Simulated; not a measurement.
Start from `[SiH3]O[CH2][SnH3]` and change one atom or group to get `[SiH3]OC[TeH]`.

PBE0-D4/def2-TZVP geometries, multiplicity 1. Each molecule was computed in one conformer, which needn't be the lowest.

Elements past krypton have def2 core potentials.  Spin–orbit coupling is left out; it splits and shifts lone-pair levels of the heavy atoms by tenths of an eV.

```json
{"property": "LUMO energy (PBE0/def2-TZVPP) / eV", "`[SiH3]O[CH2][SnH3]`": "-0.04"}
{"property": "size of the dipole moment (PBE/def2-TZVPP) / D", "`[SiH3]O[CH2][SnH3]`": "0.90"}
{"property": "HOMO energy (PBE0/def2-TZVPP) / eV", "`[SiH3]O[CH2][SnH3]`": "-7.30"}
{"property": "HOMO–LUMO gap (PBE/def2-TZVPP) / eV", "`[SiH3]O[CH2][SnH3]`": "5.17"}
{"property": "HOMO energy (PBE/def2-TZVPP) / eV", "`[SiH3]O[CH2][SnH3]`": "-6.04"}
{"property": "LUMO energy (PBE/def2-TZVPP) / eV", "`[SiH3]O[CH2][SnH3]`": "-0.87"}
```

Q: Give the same properties after the change, and the shifts. (Best estimate.)

A: Computed: 
| property | `[SiH3]OC[TeH]` | shift |
| --- | --- | --- |
| LUMO energy (PBE0/def2-TZVPP) / eV | -0.80 | -0.76 |
| size of the dipole moment (PBE/def2-TZVPP) / D | 0.84 | -0.06 |
| HOMO energy (PBE0/def2-TZVPP) / eV | -6.37 | 0.93 |
| HOMO–LUMO gap (PBE/def2-TZVPP) / eV | 3.72 | -1.45 |
| HOMO energy (PBE/def2-TZVPP) / eV | -5.34 | 0.70 |
| LUMO energy (PBE/def2-TZVPP) / eV | -1.62 | -0.75 |

With PBE0 the HOMO rises by 0.93 eV and the LUMO falls by 0.76 eV, so the gap narrows by about 1.69 eV. PBE moves the HOMO by 0.70 eV and ωB97M-V by 1.00 eV. Dipoles are sizes alone; their direction can turn.

Positive LUMOs are unbound, so they and the gaps depend on the basis.

Wall-clock times of runs on species here (10 to 12 atoms): PBE0-D4/def2-TZVPP single point (2 runs), 2.4 to 3 s each; B97M-V/def2-TZVPP single point, 5.5 s; wB97M-V/def2-TZVPP single point (2 runs), 8 to 12 s each; PBE0-D4/def2-TZVP relaxation (2 runs), 53 s to 3.1 min each; PBE0-D4/def2-TZVP vibrational analysis, 2.1 min. They ran on 4 threads of Arm Neoverse V1 or Intel Xeon Platinum 8488C. The hosts were shared, so the times are rough. The program was a development build.
